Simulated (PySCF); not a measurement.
C$_{3}$H$_{11}$Si$_{3}$, charge +1, singlet, geometry from GFN2-xTB (a state made from the parent by changing its charge). Base run: PySCF with SVWN5/STO-3G.

The PySCF input:
```python
from pyscf import gto, scf, dft

mol = gto.M(
    atom='''
C     1.62216522   -0.45922490   -0.84338670
Si    0.38337537   -1.73916323   -0.31350314
C    -1.39476091   -1.20510418   -0.39493616
Si   -1.70957620    0.42269355    0.65805185
C    -0.40501302    1.68179612    0.07252196
Si    1.43455159    1.20002109    0.19069345
H     1.48411146   -0.19569501   -1.89219992
H     2.65054294   -0.80756342   -0.74599574
H     0.78599762   -2.98280475    0.32664587
H    -1.68606132   -0.97946169   -1.42097005
H    -2.07939048   -1.97695212   -0.04291549
H    -1.48520936    0.03871938    2.05370406
H    -3.08123531    0.84201252    0.38307377
H    -0.62797222    1.96414769   -0.95780627
H    -0.54359001    2.59192526    0.65401293
H     1.80297095    0.85166124    1.56493299
H     2.32857740    2.17948881   -0.42106704
''',
    basis='sto-3g',
    charge=1,
    verbose=3,
)

mf = dft.RKS(mol)
mf.xc = 'lda,vwn'
mf.kernel()
```

Each row names what was changed in the base input (with any setting that the change needs).

```csv
change,ΔE vs base (µEh),grid points,electrons on the grid
base,0.0,207784,69.99997
grids.level = 4,-4.4,345368,69.99999
grids.prune = dft.gen_grid.treutler_prune,-0.6,183016,69.99997
grids.level = 2,-4.9,128496,70.00004
grids.prune = off,-0.1,338216,69.99997
"grids.atom_grid = (75, 302)",-3.4,247176,70.00002
grids.level = 1,-19.8,61968,70.00002
grids.radi_method = delley,0.3,221608,69.99997
grids.level = 7,-4.6,1072160,70.00000
grids.radi_method = gauss_chebyshev,-0.1,202240,69.99997
grids.level = 5,-4.8,518536,70.00000
```
